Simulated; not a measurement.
Compare A (`BN=CC`) with its isomer B (`CC1BN1`).

Gas-phase electronic energies from the program, PBE0-D4/def2-TZVP geometries. CCSD(T)/CBS is the MP2 limit (def2-TZVPP, def2-QZVPP) plus CCSD(T) − MP2 in def2-TZVPP, frozen cores. DFT in def2-TZVPP. B3LYP here is the variant with VWN-RPA as its local correlation; programs differ in this.

Q: Which is lower in electronic energy at CCSD(T)/CBS, and by how much? (Estimate.)

A: Computed: A, by 71.0 kJ/mol.

Q: Give E(B) − E(A) in kJ/mol with CCSD(T)/def2-TZVPP, PBE-D4, r2SCAN-D4, B3LYP-D4, LDA (SPW92), B2PLYP, PBE0-D4. (Best estimate.)

A: the program gave: CCSD(T)/def2-TZVPP 75.8, PBE-D4 76.5, r2SCAN-D4 77.9, B3LYP-D4 89.4, LDA (SPW92) 62.1, B2PLYP 82.8, PBE0-D4 66.5. None reverses the order clearly.

Q: Does the order hold for the free energy at 298.15 K (harmonic terms from PBE0-D4)? (Estimate.)

A: the program gave: Yes: G(B) − G(A) = +78.1 kJ/mol.

Largest T1 diagnostic: 0.015.

From r2SCAN to r2SCAN0 (25 % exact exchange), in def2-TZVPP and without D4, E(B) − E(A) moves by −9.5 kJ/mol. At CCSD(T), def2-SVP lies +7.4 kJ/mol from the extrapolated value and def2-TZVPP +4.8 kJ/mol.

Wall times of runs on species here (10 atoms): PBE0-D4/def2-TZVPP single point (2 runs), 2 to 2.8 s each; PBE0-D4/def2-TZVP vibrational analysis (2 runs), 1.7 to 2.2 min each. They ran on 2 threads of Arm Neoverse V1 or Arm Neoverse V2. The hosts were shared, so the times are rough. The program was a development build.
